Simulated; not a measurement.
The plutonium ion Pu4+, 90 electrons, occupied as [Hg] 5f4 6p4 6d2 (not the ground configuration). Method: scalar-relativistic Kohn-Sham, LDA (Slater exchange, Perdew-Wang correlation), spin-unpolarised, spherical densities, point nucleus; computed with a radial shooting solver on a logarithmic mesh with Libxc functionals.

X-ray form factor f0, the Fourier transform of the density (f0(0) = 90):

sin(theta)/lambda (1/angstrom),f0 (electrons)
0.05,89.083
0.1,86.534
0.15,82.861
0.2,78.640
0.25,74.327
0.3,70.195
0.4,62.845
0.5,56.660
0.6,51.373
0.8,42.826
1,36.358
1.25,30.149
1.5,25.183
2,18.211

The calculation behind this took 0.29 s of wall time on one thread of Arm Neoverse N1. The host was shared, so the time is rough.
